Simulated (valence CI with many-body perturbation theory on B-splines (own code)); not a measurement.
## Hs LXXVIII in brief

Calculated by configuration interaction combined with many-body perturbation theory (CI+MBPT): three valence electrons over a frozen Dirac-Fock core [Ar] 3d10, radial functions for each j: 9 s, 9 p, 8 d, 6 f, 3 g, 1 h, with the one-electron correlation potential Σ1, the two-electron term Σ2, the three-electron term Σ3, Breit, model QED; selected CI, second order for the rest, scaled by the run's own slope (own B-spline code, finite nucleus).

No measured spectrum was set against this ion. As an estimate, large intervals hold to a few tenths of a per cent, small ones and those within an open d or f shell to about a per cent.

Levels are named by their leading jj configuration (3d3/2^4 stands for four electrons in 3d with j = 3/2), which in mixed levels can hold well under half, so a name can repeat and another be missing.

Rates and lifetimes use the calculated energies. Strong lines usually hold to 10 to 20 %, long lifetimes can be off by a factor of two.

What is the ground level?

(4s^2 4p1/2) J=1/2, composition 100 % 4s2 4p 2P°, g = 0.646.

What are the static dipole polarisabilities of the lowest levels?

(4s^2 4p1/2) J=1/2 0.00330 bohr³, of which the core gives 0.000322.

What is the ionisation energy?

6952.5 eV; NIST lists 6950 ± 120 eV (theoretical).

Among levels below 133.53 Ry, which E1 lines absorb most strongly from the ground level?

to (4s^2 4d3/2) J=3/2 at 1.159 nm, f = 1.21; to (4s 4p1/2 4p3/2) J=3/2 at 1.258 nm, f = 0.633; to (4s 4p1/2 4p3/2) J=1/2 at 1.254 nm, f = 0.549.

How well does LS coupling describe the low levels?

Among the lowest 20 levels the leading LS term, summed over configurations, holds 64 % on average. For single configurations the figures are 63 % in LS and 98 % in jj coupling. Terms mix most in the J = 3/2 level at 93.41 Ry, where the leading one holds 33 %.

Where does the other parity begin?

At (4s 4p1/2^2) J=1/2, 14.64 Ry.

Time and hardware: the run behind this took 38 s (wall time) on one thread of Arm Neoverse V1. The host was shared with other jobs.
